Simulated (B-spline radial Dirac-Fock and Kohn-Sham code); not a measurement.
Method: Dirac-Fock densities. Computed with a B-spline atomic structure program.

Question: This computed X-ray form factor belongs to an atom or ion in its tabulated ground configuration. Which?

| sin θ/λ (Å⁻¹) | f₀ |
| --- | --- |
| 0.06 | 18.996 |
| 0.4 | 18.826 |
| 0.75 | 18.399 |
| 1.14 | 17.655 |
| 1.74 | 16.096 |
| 2.15 | 14.854 |
| 3.29 | 11.376 |
| 4.07 | 9.422 |
| 5.02 | 7.714 |

Answer: Hs⁸⁹⁺, with 19 electrons in [Ar] 3d1. f₀ tends to the number of electrons as s goes to zero, which the first rows give only roughly, and the rate of fall reflects the nuclear charge, 108.

Question: This computed X-ray form factor belongs to an atom or ion in its tabulated ground configuration. Which?

```tsv
sin θ/λ (Å⁻¹)	f₀
0.05	40.440
0.1	38.886
0.3	29.181
0.35	27.054
0.4	25.207
0.5	22.251
0.7	18.153
1.2	10.911
6	1.419
```

Answer: Tc²⁺, with 41 electrons in [Kr] 4d5. f₀ tends to the number of electrons as s goes to zero, which the first rows give only roughly, and the rate of fall reflects the nuclear charge, 43.
